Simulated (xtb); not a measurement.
Cl4F2Ga2, singlet, geometry from GFN2-xTB (such geometries of metal compounds can be far from the true shape).

The xtb input:
```
$ xtb mol.xyz --gfn 2 --grad --json

# file mol.xyz
8

Ga     1.61342749     0.00143415     0.00081136
Ga    -1.61342749    -0.00143415    -0.00081136
F     -0.00110633     1.24695478    -0.00411769
Cl     2.33949676     0.00845802     1.93276290
Cl     2.34145082    -0.00429719    -1.93040894
F      0.00110633    -1.24695478     0.00411769
Cl    -2.34145082     0.00429719     1.93040894
Cl    -2.33949676    -0.00845802    -1.93276290
```

### Question
What total energy does GFN2-xTB (xtb) give?

### Answer
-30.4840 Eh

### Question
Predict the dipole moment from GFN2-xTB.

### Answer
0.00 D

### Question
What partial charges in atom order does GFN2-xTB give?

### Answer
Ga1 0.11, Ga2 0.11, F3 -0.22, Cl4 0.06, Cl5 0.06, F6 -0.22, Cl7 0.06, Cl8 0.06

### Question
What HOMO-LUMO gap does GFN2-xTB give?

### Answer
4.87 eV
